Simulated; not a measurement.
Ag40+, 7 electrons, occupied as [He] 2s2 2p3 (the NIST ground configuration). Method: scalar-relativistic Kohn-Sham, XLYP, spin-polarised, spherical densities, finite nucleus; open shells are filled with parallel spins first (spin-orbit coupling, left out, can overturn this in heavy ions); Fermi nuclear charge, rms radius 4.5454 fm; computed with a radial shooting solver on a logarithmic mesh with Libxc functionals.

Local quantities along the radius. ELF = 1/(1 + alpha^2) is the electron localisation function; alpha = (tau - tau_W)/tau_unif compares the Pauli kinetic energy density with that of the uniform gas (summed over spins); r v_xc is r times the local exchange-correlation potential of spin up (hartree bohr); -r V(r) is the screened charge that the Kohn-Sham potential of spin up presents (atomic units); 4 pi r^2 rho is in e/bohr. tau is taken from the large components.

r (bohr)	ELF	alpha	r v_xc	-r V(r)	4 pi r^2 rho
0.001329	1.000	0.01052	-0.1087	46.90	2.043
0.001487	1.000	0.01055	-0.1140	46.88	2.485
0.00165	1.000	0.01062	-0.1196	46.86	2.975
0.001845	1.000	0.01074	-0.1264	46.84	3.604
0.002048	1.000	0.01089	-0.1335	46.81	4.299
0.00229	1.000	0.01112	-0.1420	46.79	5.185
0.002541	1.000	0.01139	-0.1507	46.76	6.156
0.002842	1.000	0.01175	-0.1610	46.72	7.385
0.003154	1.000	0.01217	-0.1716	46.68	8.718
0.003528	1.000	0.01271	-0.1840	46.64	10.39
0.003914	1.000	0.01333	-0.1966	46.59	12.17
0.004378	1.000	0.01413	-0.2112	46.54	14.38
0.004858	1.000	0.01504	-0.2259	46.48	16.71
0.005434	1.000	0.01623	-0.2428	46.42	19.53
0.006029	1.000	0.01758	-0.2596	46.35	22.44
0.006744	1.000	0.01937	-0.2787	46.27	25.89
0.007483	1.000	0.02144	-0.2974	46.19	29.35
0.00837	0.999	0.02424	-0.3184	46.09	33.31
0.009287	0.999	0.02753	-0.3386	45.99	37.14
0.01039	0.999	0.03209	-0.3609	45.87	41.31
0.01162	0.999	0.03810	-0.3835	45.74	45.40
0.01289	0.998	0.04551	-0.4044	45.61	48.95
0.01442	0.997	0.05631	-0.4265	45.46	52.33
0.016	0.995	0.07012	-0.4463	45.31	54.86
0.0179	0.992	0.09106	-0.4662	45.14	56.72
0.01986	0.986	0.1190	-0.4831	44.98	57.47
0.02221	0.974	0.1630	-0.4991	44.78	57.12
0.02465	0.952	0.2236	-0.5117	44.60	55.68
0.02757	0.906	0.3217	-0.5227	44.39	53.01
0.03059	0.827	0.4574	-0.5307	44.18	49.69
0.03421	0.691	0.6685	-0.5377	43.95	45.57
0.03796	0.535	0.9314	-0.5433	43.73	41.67
0.04246	0.387	1.258	-0.5504	43.49	37.94
0.04712	0.301	1.525	-0.5616	43.26	35.39
0.0527	0.268	1.653	-0.5854	43.02	34.00
0.05848	0.291	1.561	-0.6229	42.80	34.13
0.06541	0.377	1.285	-0.6763	42.58	35.65
0.07258	0.509	0.9825	-0.7288	42.37	37.89
0.08118	0.663	0.7129	-0.7801	42.14	40.44
0.09007	0.773	0.5424	-0.8181	41.93	42.12
0.1007	0.844	0.4298	-0.8452	41.71	42.35
0.1127	0.881	0.3676	-0.8552	41.49	40.39
0.125	0.896	0.3404	-0.8472	41.31	36.53
0.1399	0.898	0.3364	-0.8185	41.13	30.58
0.1552	0.888	0.3545	-0.7733	40.97	24.13
0.1736	0.861	0.4018	-0.7070	40.82	17.16
0.1926	0.811	0.4822	-0.6335	40.70	11.46
0.2154	0.714	0.6331	-0.5494	40.58	6.682
0.239	0.564	0.8793	-0.4773	40.49	3.639
0.2674	0.348	1.369	-0.4326	40.44	1.665
0.2967	0.163	2.263	-0.4461	40.45	0.7073
0.3318	0.051	4.329	-0.4126	40.41	0.2406
0.3682	0.013	8.822	-0.4128	40.41	0.07539
0.4118	0.002	21.58	-0.8986	40.90	0.01792
0.457	0.000	56.40	-1.982	41.98	0.003902
0.5111	0.000	186.9	-1.875	41.88	0.0005942

On this mesh the ELF has minima near r = 0.053 bohr, which separate the shells, and maxima near 0.14 (0.90).

The run behind this took 0.15 s of wall time on one thread (processor not recorded).
